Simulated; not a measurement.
All-electron atom: the scandium ion Sc3+ in [Ar] (the NIST ground configuration). All-electron calculation, Dirac Kohn-Sham, exchange-only B88, spin-unpolarised, spherical densities, finite nucleus; Fermi nuclear charge, rms radius 3.5459 fm. Program: a radial shooting solver on a logarithmic mesh with Libxc functionals.

Unscreened Slater integrals over Kohn-Sham orbitals (cm^-1). Large and small components are both included.

| integral | value |
|---|---|
| F0(3p3/2,3p3/2) | 174780 |
| F2(3p3/2,3p3/2) | 88096 |
| F0(3p3/2,3p1/2) | 175320 |
| G2(3p3/2,3p1/2) | 88328 |
| F0(3p3/2,3s1/2) | 180570 |
| G1(3p3/2,3s1/2) | 120210 |
| F0(3p3/2,2p3/2) | 237300 |
| F2(3p3/2,2p3/2) | 45693 |
| G0(3p3/2,2p3/2) | 18104 |
| G2(3p3/2,2p3/2) | 18662 |
| F0(3p1/2,3p1/2) | 175870 |
| F0(3p1/2,3s1/2) | 181170 |
| G1(3p1/2,3s1/2) | 120630 |
| F0(3p1/2,2p3/2) | 238660 |
| G2(3p1/2,2p3/2) | 18697 |
| F0(3s1/2,3s1/2) | 187030 |
| F0(3s1/2,2p3/2) | 248430 |
| G1(3s1/2,2p3/2) | 20167 |
| F0(2p3/2,2p3/2) | 650810 |
| F2(2p3/2,2p3/2) | 304690 |

Cost: the run behind this took 0.06 s of wall time on one thread of Arm Neoverse V2. The host was shared, so the time is rough.
